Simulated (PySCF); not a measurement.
BiCl2 (SMILES [Cl][Bi][Cl]), doublet, at a GFN2-xTB geometry (such geometries of metal compounds can be far from the true shape) (the spin is typed, not shown lowest) (core potentials on Bi).

Input for PySCF:
```python
from pyscf import gto, scf, dft

mol = gto.M(
    atom='''
Bi    0.31935808   -0.02910973    0.37116121
Cl    0.59421202    0.41454246   -2.06120785
Cl   -2.15343088   -0.27241847    0.24906782
''',
    basis='def2-svpd',
    ecp={'Bi': 'def2-svpd'},
    spin=1,
    verbose=4,
)

mf = dft.UKS(mol)
mf.xc = 'wb97x'
mf.kernel()
```

Problem. Estimate the HOMO energy that PySCF with WB97X/def2-SVPD returns for this input.

Solution. -8.53 eV

Problem. What <S^2> does WB97X/def2-SVPD give?

Solution. 0.752

Problem. What Mulliken (on the basis functions themselves) charges in atom order does WB97X/def2-SVPD give?

Solution. Bi1 1.09, Cl2 -0.55, Cl3 -0.55

Problem. What is the computed number of basis functions (WB97X/def2-SVPD)?

Solution. 86

These values belong to the state on which the SCF converged, which isn't shown to be the lowest.
